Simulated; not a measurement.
Coulomb parameter of the 6d shell of the hassium ion Hs2+ in the model configuration [Rn] 5f14 6d4.5 7s1.5, as a second difference U = [E(n + 0.25) + E(n - 0.25) - 2 E(n)] / (0.25)^2 with all orbitals relaxed. "Bare": the charge of the atom changes with n. "Screened": the 7s shell takes up the change at fixed total charge, which measures U(6d,6d) + U(7s,7s) - 2 U(6d,7s). Method: scalar-relativistic Kohn-Sham, PBE, spin-unpolarised, spherical densities, point nucleus; computed with a radial shooting solver on a logarithmic mesh with Libxc functionals.

\begin{tabular}{lrr}
case & configuration & E - E(n) (eV) \\ \hline
start & [Rn] 5f14 6d4.5 7s1.5 & 0.000 \\
bare +0.25 & [Rn] 5f14 6d4.75 7s1.5 & -5.580 \\
bare -0.25 & [Rn] 5f14 6d4.25 7s1.5 & 6.245 \\
screened +0.25 & [Rn] 5f14 6d4.75 7s1.25 & 0.191 \\
screened -0.25 & [Rn] 5f14 6d4.25 7s1.75 & -0.162 \\
\end{tabular}

U(bare) = 10.629 eV, U(screened by 7s) = 0.452 eV, against the Slater integral F0(6d,6d) = 13.123 eV with frozen orbitals.

Time and hardware: 5 timed runs behind this took 0.16 to 0.2 s of wall time each (median 0.16 s), on one thread (processor not recorded).
